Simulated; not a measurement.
C2H8BFSi can be A, `CC([SiH3])BF`, or B, `CB[SiH](C)F`.

Program: an electronic-structure code. Geometries: PBE0-D4/def2-TZVP. ΔE: electronic, gas phase. CCSD(T)/CBS adds triple-zeta CCSD(T) − MP2 to the extrapolated MP2 energy (def2 sets, frozen cores). DFT in def2-TZVPP. B3LYP here is the variant with VWN-RPA as its local correlation; programs differ in this. Each species was taken in one conformer, which may not be the lowest.

A:

```xyz
13

C     0.953   -0.401    1.112
C    -0.011   -0.510   -0.075
Si   -1.328    0.845    0.061
B     0.649   -0.365   -1.465
F     0.081   -0.912   -2.535
H     1.540    0.520    1.057
H     0.427   -0.399    2.070
H     1.660   -1.234    1.128
H    -0.594   -1.440   -0.040
H    -2.000    0.717    1.381
H    -0.694    2.189   -0.016
H    -2.339    0.727   -1.022
H     1.657    0.263   -1.655
```

B:

```xyz
13

C    -0.436    0.051    2.015
B    -0.907   -0.612    0.691
Si    0.312   -0.723   -0.909
C     0.617    0.964   -1.650
F    -0.285   -1.674   -2.067
H    -1.225    0.609    2.527
H     0.473    0.654    1.969
H    -0.217   -0.802    2.679
H    -2.009   -1.087    0.661
H     1.622   -1.324   -0.514
H     1.286    0.891   -2.510
H     1.083    1.624   -0.912
H    -0.315    1.429   -1.980
```

Question: Which is lower in electronic energy at CCSD(T)/CBS, and by how much? (Best estimate.)

Answer: Computed: B, by 1.8 kcal/mol.

Question: Give E(B) − E(A) in kcal/mol with B2PLYP, CCSD(T)/def2-TZVPP, CCSD/def2-TZVPP, ωB97M-V, B3LYP-D4, B3LYP, MP2/def2-TZVPP. (An estimate is asked.)

Answer: The calculation gave: B2PLYP -1.7, CCSD(T)/def2-TZVPP -0.3, CCSD/def2-TZVPP -1.0, ωB97M-V -0.7, B3LYP-D4 -1.9, B3LYP -2.7, MP2/def2-TZVPP 0.2. The order is the other way round with MP2/def2-TZVPP.

Largest T1 diagnostic: 0.012.

In def2-TZVPP, CCSD(T) changes the Hartree–Fock value by +2.0 kcal/mol (the triples alone add +0.7 kcal/mol) and MP2 changes it by +2.6 kcal/mol. The D4 term adds +0.9 kcal/mol with B3LYP and +0.4 kcal/mol with PBE0; it sums over pairs of atoms, weighted by their polarisabilities, and B3LYP, whose exchange is more repulsive, gets the larger term.

Wall times of runs on species here (13 atoms): PBE0-D4/def2-TZVPP single point (2 runs), 3.2 s each; B3LYP-D4/def2-TZVPP single point (2 runs), 4.5 to 5.5 s each; B97M-V/def2-TZVPP single point, 6 s; PBE0-D4/def2-TZVP relaxation (2 runs), 30 to 77 s each; CCSD(T)/def2-TZVPP single point (2 runs), 86 s to 3.5 min each; PBE0-D4/def2-TZVP vibrational analysis, 2.5 min. They ran on 4 threads of Arm Neoverse V1 or Intel Xeon 6975P-C. The hosts were shared, and the program was a development build.
